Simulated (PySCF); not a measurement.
Isomers of C7H8. Computed with TDDFT PBE0/def2-SVPD, vertical, gas phase, core orbitals frozen in the response in PySCF. Geometries: GFN2-xTB; one conformer of each isolated species. Triplets are in the Tamm–Dancoff approximation.

A. `CC1=C[C@@H]2C=C[C@H]12`
B. `C#CC=C1CCC1`
C. `C=CCC=C1C=C1`
D. `C#CC#CCCC`

Lowest singlet levels (six at most, fewer where fewer were computed) with oscillator strengths:

1. 5.32 eV (f 0.003); 5.85 eV (f 0.015); 6.55 eV (f 0.008); 6.83 eV (f 0.025); 7.00 eV (f 0.002); 7.02 eV (f 0.012); T1 3.86 eV
2. 5.42 eV (f 0.399); 5.47 eV (f 0.000); 6.00 eV (f 0.000); 6.39 eV (f 0.004); 6.88 eV (f 0.000); 6.90 eV (f 0.006); T1 3.31 eV
3. 4.77 eV (f 0.000); 4.98 eV (f 0.001); 4.98 eV (f 0.000); 6.82 eV (f 0.002); 6.83 eV (f 0.082); 7.28 eV (f 0.000); T1 3.81 eV
4. 4.12 eV (f 0.011); 5.49 eV (f 0.140); 5.76 eV (f 0.002); 5.85 eV (f 0.006); 6.19 eV (f 0.002); 6.29 eV (f 0.000); T1 3.10 eV

**Question.** Match each spectrum to its molecule.

**Answer.** 1 = A, 2 = B, 3 = D, 4 = C.
- A: S1 at 5.32 eV, HOMO→LUMO (97%); Löwdin shares by element: HOMO carbon 82% or more (atoms not listed hold the other 18%); LUMO carbon 67% or more (atoms not listed hold the other 33%); HOMO -6.67 and LUMO -0.17 eV.
- B: S1 at 5.42 eV, HOMO→LUMO (91%); Löwdin shares by element: HOMO carbon 82% or more (atoms not listed hold the other 18%); LUMO carbon 71% or more (atoms not listed hold the other 29%); HOMO -6.59 and LUMO -0.70 eV; point group Cs, 3 of its 6 listed states under f = 0.0005.
- C: S1 at 4.12 eV, HOMO→LUMO (99%); Löwdin shares by element: HOMO carbon 81% or more (atoms not listed hold the other 19%); LUMO carbon 86% or more, hydrogen 7% or more; HOMO -5.92 and LUMO -0.66 eV.
- D: S1 at 4.77 eV, HOMO→LUMO (61%), HOMO-1→LUMO+1 (35%); Löwdin shares by element: HOMO (one of a set within 0.03 eV) carbon 88% or more; LUMO carbon 78% or more (atoms not listed hold the other 21%); HOMO -7.14 and LUMO -0.47 eV.
A and B have S1 within 0.10 eV of each other; their strongest listed levels stand at 6.83 eV (f 0.025) and 5.42 eV (f 0.399).

Cost: 4 timed runs behind this (TDDFT PBE0/def2-SVPD; inputs of 15 atoms) took 26 to 69 s of wall time each, on one thread of Arm Neoverse V1 (where recorded). Some hosts were shared, so the times are rough.
